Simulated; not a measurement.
TiMeF3 (CH3F3Ti): single points at one geometry.

```yaml
crystal:
  periodic: [false, false, false]
  atoms:
    - {symbol: Ti, position_ang: [-0.001847, 0.002692, -0.968867]}
    - {symbol: C, position_ang: [0.002120, -0.002943, 1.069936]}
    - {symbol: H, position_ang: [-1.038790, 0.030758, 1.434777]}
    - {symbol: H, position_ang: [0.553706, 0.880755, 1.434038]}
    - {symbol: H, position_ang: [0.493569, -0.923365, 1.429163]}
    - {symbol: F, position_ang: [1.665295, -0.026564, -1.469813]}
    - {symbol: F, position_ang: [-0.810555, 1.463953, -1.460696]}
    - {symbol: F, position_ang: [-0.863478, -1.425295, -1.468537]}
basis:
  gaussian: {orbitals: def2-TZVP, initial_orbitals: start.molden}
hamiltonian: {xc: pbe0, dispersion: d4}
scf: {omitted_lower_state_checks: [starts]}
output: {orbitals: {seedname: orbitals}}
```

The file start.molden holds the orbitals of an earlier run on this structure, at another level or in another basis.

```sh
$ dft run in.yaml --threads 4 --pin off --events-out ev --progress --plain --max-ram 3916MiB
```

It prints (some lines left out):

```
Functional definition: PBE0
1246 factors; their error is unknown
mean field evaluation 1: about -32342.3299 eV, gradient 2.1e2 eV
mean field evaluation 2: about -32347.0913 eV, gradient 5.7e0 eV
mean field evaluation 4: about -32347.3464 eV, gradient 2.8e-1 eV
mean field evaluation 8: about -32347.3466 eV, gradient 1.3e-5 eV
mean field -32347.34655316 eV, -1188.7430600096 hartree, gradient 1.3e-5 eV, S^2 0.000000; 0 other end points of the search recorded, 0 dependent functions left out
reference -32347.34659196 eV, -1188.7430614353 hartree; 29, 29 occupied and 158, 158 virtual orbitals, 1246 factors
Total energy: -32347.46197584 eV, -1188.7473017149 hartree
Checks for a lower state left out: starts
```

Hardware: 4 threads of Arm Neoverse V2 on a shared host. Wall time 1.8 s.

As the first input, with `hamiltonian: {xc: {name: PBE-QIDH}}` and without the key `output` (abridged; 3.4 s):

```
Functional definition: PBE-QIDH
mean field -32328.99316787 eV, -1188.0685855407 hartree, gradient 2.6e-6 eV, S^2 0.000000
9 core orbitals not correlated: weight in the atoms' cores, before any rotation towards them, 1.000 or more for the frozen orbitals, at most 0.000 for the correlated occupied ones
second order -40.56579207 eV of doubles, -0.00000000 eV of singles
Total energy: -32342.51511281 eV, -1188.5655078515 hartree
Checks for a lower state left out: starts
```

As the first input, with `hamiltonian: {xc: {name: revPBE}, dispersion: d4}` (abridged; 1.3 s):

```
Functional definition: revPBE
mean field -32356.66606110 eV, -1189.0855456093 hartree, gradient 7.2e-5 eV, S^2 0.000000
Total energy: -32357.05912836 eV, -1189.0999905648 hartree
Checks for a lower state left out: starts
```

The first input with `hamiltonian: {xc: pbe}`, `correlation: {method: rpa}` and without the key `output` (abridged; 3.3 s):

```
Functional definition: PBE
mean field -32347.34129092 eV, -1188.7428666259 hartree, gradient 3.3e-6 eV, S^2 0.000000
9 core orbitals not correlated: weight in the atoms' cores, before any rotation towards them, 1.000 or more for the frozen orbitals, at most 0.000 for the correlated occupied ones
Total energy: -32342.79964173 eV, -1188.5759640966 hartree
Checks for a lower state left out: starts
```

The first input with `gaussian: {orbitals: def2-SVP, initial_orbitals: start.molden}` (abridged; 1.1 s):

```
Functional definition: PBE0
mean field -32332.91539958 eV, -1188.2127248975 hartree, gradient 2.5e-5 eV, S^2 0.000000
Total energy: -32333.03086223 eV, -1188.2169680713 hartree
Checks for a lower state left out: starts
```

Geometry: r2SCAN-D4/def2-SVP.

Correlated methods freeze 9 core orbitals; core or outer-core shells of Ti are correlated, in sets that lack core-valence functions. At PBE-QIDH/def2-TZVP the test of the restricted singlet for broken spin symmetry was undecided.
